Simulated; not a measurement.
Zr V, 36 electrons, occupied as [Kr].

All-electron calculation, Dirac Kohn-Sham, LDA (Slater exchange, Perdew-Wang correlation), spin-unpolarised, spherical densities, finite nucleus; Fermi nuclear charge, rms radius 4.2694 fm. Program: a radial shooting solver on a logarithmic mesh with Libxc functionals.

Energy parts (eV):
| part | energy |
|---|---|
| total | -97746.622 |
| kinetic | 100985.588 |
| electron-nucleus | -234467.330 |
| Hartree | 38697.876 |
| exchange-correlation | -2962.755 |

Orbitals (lengths in bohr, moments of r in powers of bohr; <r^-3> diverges for s and p1/2; r(max) is where P^2 peaks):
orbital,occ.,eigenvalue (eV),<1/r>,<r^4>,r(max),<r^-3>,small-component weight
1s1/2,2,-17833.81,41.21,8.906e-06,0.02417,-,2.12e-02
2s1/2,2,-2508.602,9.329,0.001679,0.1373,-,4.30e-03
2p1/2,2,-2301.771,9.310,0.001124,0.1070,-,4.30e-03
2p3/2,4,-2216.071,8.908,0.001245,0.1106,2032,4.18e-03
3s1/2,2,-446.3474,3.157,0.09120,0.4088,-,1.12e-03
3p1/2,2,-369.3194,3.055,0.09650,0.3963,-,1.07e-03
3p3/2,4,-355.6384,2.958,0.1054,0.4055,328.2,1.03e-03
3d3/2,4,-219.3097,2.757,0.1191,0.3449,46.58,9.18e-04
3d5/2,6,-216.8052,2.732,0.1226,0.3476,44.60,9.08e-04
4s1/2,2,-95.6395,1.146,3.805,1.068,-,2.48e-04
4p1/2,2,-74.2445,1.036,5.639,1.145,-,2.10e-04
4p3/2,4,-72.2887,1.011,6.095,1.169,47.15,2.03e-04
4d3/2,0,-40.7068,0.7687,18.13,1.439,4.250,1.26e-04
4d5/2,0,-40.4830,0.7639,18.50,1.448,4.076,1.25e-04
5s1/2,0,-33.2516,0.4971,89.91,2.518,-,6.95e-05

The highest occupied level is 4p3/2 at -72.289 eV. The electron density at the nucleus is 7.44e+04 e/bohr^3. For comparison, the ionisation energy in NIST's Atomic Spectra Database is 80.35 eV (semi-empirical). In exact Kohn-Sham theory the highest level is minus the ionisation energy, but local and semilocal functionals leave it too shallow, through self-interaction and a potential that decays too fast; potentials with the right tail come closer. Summed over all electrons, <r^2> = 19.66 bohr^2, which gives a Langevin (diamagnetic) susceptibility term of -15.6 x 10^-6 cm^3/mol. The density falls to 0.001 e/bohr^3 at r = 2.89 bohr.

Run time: the run behind this took 0.14 s on one thread (processor not recorded).
